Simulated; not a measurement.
Species: U87+. Configuration: [He] 2s2 2p1. Calculated with a radial shooting solver on a logarithmic mesh with Libxc functionals: scalar-relativistic Kohn-Sham, LB94 model potential, spin-polarised, spherical densities, finite nucleus; open shells are filled with parallel spins first (spin-orbit coupling, left out, can overturn this in heavy ions); Fermi nuclear charge, rms radius 5.8571 fm.

Unscreened Slater integrals over Kohn-Sham orbitals (cm^-1). They are taken over the spin-up orbitals.

| integral | value |
|---|---|
| F0(2p,2p) | 3912300 |
| F2(2p,2p) | 1844800 |
| F0(2p,2s) | 3704800 |
| G1(2p,2s) | 2142600 |
| F0(2p,1s) | 5344100 |
| G1(2p,1s) | 1039200 |
| F0(2s,2s) | 3582900 |
| F0(2s,1s) | 5127300 |
| G0(2s,1s) | 564960 |
| F0(1s,1s) | 1.5498e+07 |

Derived for the open shells (J is the average intra-shell exchange parameter used in DFT+U). 2p: J = F2/5 = 369000 cm^-1.

Cost: the run behind this took 0.07 s of wall time on one thread (processor not recorded).
